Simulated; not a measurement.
Valence configurations of neutral fermium (all share [Rn]). Method: Dirac Kohn-Sham, LDA (Slater exchange, Perdew-Wang correlation), spin-unpolarised, spherical densities, point nucleus; open shells are shared between the two j in proportion to 2j + 1; computed with a radial shooting solver on a logarithmic mesh with Libxc functionals. Energies are relative to 5f12 7s2; eigenvalues in eV.

| valence | E (eV) | e(5f5/2) | e(5f7/2) | e(6d3/2) | e(6d5/2) | e(7p1/2) |
|---|---|---|---|---|---|---|
| 5f12 7s2 | 0.000 | -6.100 | -4.139 | - | - | - |
| 5f13 7s0.5 7p0.5 | 2.442 | -2.693 | -0.841 | - | - | -1.471 |
| 5f11.5 7s2 7p0.5 | 2.727 | -9.701 | -7.684 | - | - | -2.134 |
| 5f12 7s1 7p1 | 3.457 | -7.956 | -5.992 | - | - | -2.307 |
| 5f11 6d1 7s2 | 6.012 | -10.760 | -8.692 | -2.201 | -1.571 | - |
| 5f11 7s2 7p1 | 6.987 | -13.406 | -11.332 | - | - | -2.787 |
| 5f12 6d2 | 7.099 | -6.179 | -4.221 | -1.276 | -0.909 | - |
| 5f11 7s1.5 7p1.5 | 9.195 | -14.242 | -12.167 | - | - | -3.159 |

NIST lists [Rn] 5f12 7s2 as the ground configuration; this level of theory agrees among the configurations tried. The energies are those of spherical spin-averaged densities, not of single terms. No valid solution was reached for [Rn] 5f13 7s1; [Rn] 5f14.

Timing: 10 timed runs behind this (2 unconverged or failed) lasted 0.23 to 2.6 s of wall time each (median 0.25 s), on one thread (processor not recorded).
